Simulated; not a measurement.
Program: an electronic-structure code.

The input (input.yaml):

```yaml
crystal:
  periodic: [false, false, false]
  atoms:
    - { symbol: C, position_ang: [-1.385265, -0.027657, 1.662128] }
    - { symbol: Sn, position_ang: [0.087862, -0.231783, 0.090597] }
    - { symbol: "N", position_ang: [1.931866, -0.346137, 1.037053] }
    - { symbol: "N", position_ang: [-0.321829, -2.089697, -0.775776] }
    - { symbol: Si, position_ang: [0.216059, 1.827474, -1.493779] }
    - { symbol: H, position_ang: [-1.306487, -0.897591, 2.342359] }
    - { symbol: H, position_ang: [-1.187576, 0.901017, 2.230343] }
    - { symbol: H, position_ang: [-2.407342, 0.012831, 1.238975] }
    - { symbol: H, position_ang: [2.018597, -1.25388, 1.517331] }
    - { symbol: H, position_ang: [2.70506, -0.31357, 0.358099] }
    - { symbol: H, position_ang: [-1.307532, -2.140414, -1.074199] }
    - { symbol: H, position_ang: [0.23317, -2.230908, -1.632283] }
    - { symbol: H, position_ang: [0.463163, 3.096035, -0.71982] }
    - { symbol: H, position_ang: [1.320768, 1.665163, -2.506645] }
    - { symbol: H, position_ang: [-1.235265, 0.072343, 1.662128] }
basis:
  gaussian: { orbitals: def2-SVP }
hamiltonian:
  xc: pbe
  dispersion: d4
neb:
  order_check: false
  images: 7
  f_tol: 0.05
  max_iterations: 3
  final_atoms:
    - { symbol: C, position_ang: [-1.50228225, -0.10488445, 1.54837694] }
    - { symbol: Sn, position_ang: [0.10093753, -0.22551809, 0.09968824] }
    - { symbol: "N", position_ang: [1.86817676, -0.20349633, 1.18993144] }
    - { symbol: "N", position_ang: [-0.11306229, -2.11541653, -0.76663611] }
    - { symbol: Si, position_ang: [0.20460218, 1.82338242, -1.4997913] }
    - { symbol: H, position_ang: [-1.50343919, -1.02510514, 2.16481324] }
    - { symbol: H, position_ang: [-1.33351433, 0.77320604, 2.20058917] }
    - { symbol: H, position_ang: [-2.48258622, -0.00290851, 1.04369129] }
    - { symbol: H, position_ang: [1.97666788, -1.10082903, 1.68469483] }
    - { symbol: H, position_ang: [2.6883828, -0.12511712, 0.57256846] }
    - { symbol: H, position_ang: [-1.07367414, -2.24591345, -1.11814352] }
    - { symbol: H, position_ang: [0.49856132, -2.22068783, -1.58906169] }
    - { symbol: H, position_ang: [1.32661052, 1.68159554, -2.49727766] }
    - { symbol: H, position_ang: [-1.08664136, 1.93653242, -2.27046703] }
    - { symbol: H, position_ang: [0.4096608, 3.10456005, -0.73367631] }
  initial_path: idpp
```

Launched with:

```bash
$ dft run input.yaml --threads 2 --pin off --max-ram 3072MiB --backend cpu --events-out ev --progress --plain --runs-dir out
```

Task: Is this a sound run?

Result: The last atom was typed 0.18 Å from the first. The program accepted the input, but its numbers aren't properties of this system. The run ended unconverged.

```
WARN: NEB end point (image 0): max|allowed force component| = 1.656e3 eV/Å (the criterion of neb.relax_end_points is 1.000e-2). That is over neb.f_tol: it is no minimum, so the barrier can be far off. Relax it first
NEB end point (image 8): max|allowed force component| = 1.393e-2 eV/Å (the criterion of neb.relax_end_points is 1.000e-2)
NEB iter   1: max|band force component| = 3.108e1 eV/Å  barrier→ = 0.0000 eV  barrier← = 235.1495 eV  Δτ_max = 0.2000 Å  (465 SCF iters)
NEB iter   2: max|band force component| = 2.467e0 eV/Å  barrier→ = 0.0000 eV  barrier← = 235.1495 eV  Δτ_max = 0.2000 Å  (272 SCF iters)
NEB iter   3: max|band force component| = 2.442e0 eV/Å  barrier→ = 0.0000 eV  barrier← = 235.1495 eV  Δτ_max = 0.2000 Å  (223 SCF iters)
Error: NEB band did not converge after 3 iterations: max|band force component| = 2.44e0 eV/Å (threshold 5.0e-2); raise `neb.max_iterations` in a new run, which can start from the last band evaluated (`neb.initial_path`, with `crystal.atoms` and `neb.final_atoms` set to its first and last images), …
```

The PBE-D4/def2-SVP path search behind this (15 atoms in its input) lasted 41 s of wall time on 2 threads of Intel Xeon Platinum 8488C (Sapphire Rapids), with a peak memory of 0.22 GiB. The host was shared with other jobs. The program was a development build.
